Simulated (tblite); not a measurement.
Species: C4H11NOSi3.
SMILES with atom numbers: `[CH3:1][C@@:2]([C:3]#[N:4])([CH:5]=[O:6])[SiH:7]([SiH3:8])[SiH3:9]` (hydrogens: H10, H11, H12 on C1; H13 on C5; H14 on Si7; H15, H16, H17 on Si8; H18, H19, H20 on Si9)

Computed with GFN2-xTB (tblite), gas phase: L-BFGS steps from a force-field or distance-geometry start until the largest atomic force falls under 0.01 eV/Å.

Step 41: E = -714.8092 eV
```
atom  x, y, z in Å  |  force x, y, z in eV/Å
C1     -2.1831    0.1569   -0.7447    0.099  -0.060  -0.015
C2     -1.0324   -0.2474    0.1836   -0.112  -0.019   0.012
C3     -1.0561    0.5641    1.3543   -0.126  -0.016   0.088
N4     -1.0915    1.2549    2.2672    0.082   0.025   0.059
C5     -1.1735   -1.6710    0.5964    0.116  -0.086  -0.087
O6     -0.2719   -2.3896    0.9495   -0.044   0.105   0.049
Si7     0.7908    0.0355   -0.5354   -0.053  -0.101  -0.138
Si8     1.2161    2.3170   -0.5990   -0.064  -0.017  -0.006
Si9     2.1844   -1.4734    0.5643    0.002  -0.038   0.023
H10    -3.1440    0.0377   -0.2371    0.069   0.100  -0.104
H11    -2.1708   -0.4841   -1.6260   -0.026   0.035   0.019
H12    -2.0721    1.1893   -1.0757   -0.040  -0.062   0.107
H13    -2.2017   -2.0768    0.5257    0.010   0.050  -0.028
H14     0.4809   -0.4156   -1.9254    0.053   0.018   0.074
H15     1.8690    2.8506    0.5938    0.011  -0.053   0.008
H16     2.1156    2.5186   -1.7350    0.027   0.075  -0.015
H17     0.0249    3.1391   -0.8225   -0.018   0.044  -0.031
H18     1.9992   -1.6164    2.0061   -0.013   0.023  -0.058
H19     2.1617   -2.7512   -0.1488    0.055  -0.001   0.104
H20     3.5494   -0.9279    0.4060   -0.028  -0.021  -0.061
```

Step 42: E = -714.8143 eV
```
atom  x, y, z in Å  |  force x, y, z in eV/Å
C1     -2.1787    0.1594   -0.7414    0.051  -0.033  -0.047
C2     -1.0308   -0.2521    0.1852   -0.157   0.026  -0.009
C3     -1.0590    0.5576    1.3573   -0.071  -0.042   0.114
N4     -1.0873    1.2452    2.2727    0.061   0.024   0.046
C5     -1.1648   -1.6782    0.5878    0.027   0.038  -0.008
O6     -0.2642   -2.3825    0.9676    0.007   0.011   0.039
Si7     0.7897    0.0366   -0.5310   -0.054  -0.073  -0.219
Si8     1.2146    2.3178   -0.6027   -0.066   0.016  -0.005
Si9     2.1789   -1.4716    0.5670    0.036  -0.053   0.029
H10    -3.1438    0.0377   -0.2424    0.077   0.079  -0.071
H11    -2.1660   -0.4703   -1.6295   -0.014   0.009  -0.004
H12    -2.0708    1.1953   -1.0622   -0.017  -0.058   0.106
H13    -2.1893   -2.0886    0.5022    0.010   0.009  -0.053
H14     0.4752   -0.4136   -1.9243    0.072   0.030   0.117
H15     1.8670    2.8600    0.5876    0.007  -0.065  -0.005
H16     2.1130    2.5176   -1.7410    0.018   0.066  -0.001
H17     0.0243    3.1426   -0.8290   -0.006   0.027  -0.029
H18     1.9998   -1.6106    2.0077   -0.009   0.033  -0.013
H19     2.1390   -2.7543   -0.1339    0.069  -0.020   0.079
H20     3.5480   -0.9375    0.3995   -0.041  -0.025  -0.065
```

Step 43: E = -714.8190 eV
```
atom  x, y, z in Å  |  force x, y, z in eV/Å
C1     -2.1746    0.1638   -0.7371   -0.008  -0.013  -0.072
C2     -1.0317   -0.2576    0.1869   -0.128   0.034   0.014
C3     -1.0612    0.5458    1.3638   -0.020  -0.046   0.128
N4     -1.0820    1.2296    2.2826    0.043   0.005   0.018
C5     -1.1523   -1.6872    0.5758    0.011   0.006   0.119
O6     -0.2523   -2.3725    0.9967   -0.161   0.076  -0.064
Si7     0.7893    0.0402   -0.5275   -0.027  -0.029  -0.185
Si8     1.2126    2.3239   -0.6091   -0.046   0.028  -0.014
Si9     2.1723   -1.4726    0.5743    0.045  -0.059   0.003
H10    -3.1424    0.0339   -0.2471    0.054   0.054  -0.038
H11    -2.1591   -0.4494   -1.6358    0.000  -0.005  -0.024
H12    -2.0731    1.2060   -1.0382    0.009  -0.047   0.087
H13    -2.1719   -2.1113    0.4569    0.136   0.000  -0.057
H14     0.4708   -0.4078   -1.9184    0.076   0.017   0.082
H15     1.8657    2.8813    0.5762   -0.006  -0.088  -0.032
H16     2.1095    2.5166   -1.7531   -0.004   0.056   0.035
H17     0.0234    3.1497   -0.8423   -0.002   0.015  -0.026
H18     2.0021   -1.6016    2.0146    0.002   0.048   0.029
H19     2.1018   -2.7629   -0.1106    0.094  -0.016   0.063
H20     3.5479   -0.9573    0.3885   -0.069  -0.036  -0.066
```

Task: Estimate the geometry and energy of step 44. (The exact step hangs on the optimiser's Hessian estimate; all steps are aligned on step 43, rigid shifts and turns removed.)

Result: E = -714.8221 eV, largest force 0.364 eV/Å
```
atom  x, y, z in Å  |  force x, y, z in eV/Å
C1     -2.1713    0.1621   -0.7392   -0.074   0.028  -0.045
C2     -1.0359   -0.2591    0.1887   -0.019   0.081   0.014
C3     -1.0700    0.5436    1.3672    0.058  -0.061   0.088
N4     -1.0753    1.2297    2.2846    0.009  -0.010   0.010
C5     -1.1493   -1.6895    0.5731   -0.233   0.258   0.107
O6     -0.2553   -2.3697    0.9999    0.160  -0.155   0.041
Si7     0.7842    0.0343   -0.5334    0.012   0.053  -0.067
Si8     1.2092    2.3215   -0.6103   -0.027   0.030  -0.028
Si9     2.1755   -1.4713    0.5711    0.011  -0.005  -0.012
H10    -3.1409    0.0430   -0.2565   -0.035  -0.006   0.034
H11    -2.1609   -0.4482   -1.6368    0.030  -0.050  -0.092
H12    -2.0708    1.2033   -1.0340    0.059   0.044   0.024
H13    -2.1670   -2.1067    0.4620   -0.013  -0.088  -0.103
H14     0.4680   -0.4120   -1.9175    0.048  -0.016  -0.009
H15     1.8639    2.8713    0.5785   -0.016  -0.094  -0.039
H16     2.1099    2.5272   -1.7515   -0.025   0.034   0.056
H17     0.0245    3.1553   -0.8431    0.004  -0.003  -0.019
H18     1.9988   -1.6042    2.0069    0.008   0.062   0.099
H19     2.1101   -2.7662   -0.0962    0.086  -0.080   0.005
H20     3.5475   -0.9537    0.3835   -0.042  -0.023  -0.065
```

The energy changes by -0.0031 eV. The first-order estimate −F·Δx gives -0.0083 eV and the mean of the old and new forces, exact on a quadratic surface, -0.0031 eV. The step makes an angle of 62° with the force vector and moves no atom by more than 0.017 Å.

The cost below is that of the whole relaxation. The run took 6.2 s of wall time on one thread of an Intel Xeon at 2.70 GHz, shared host with 64 logical CPUs at a one-minute load of 62.
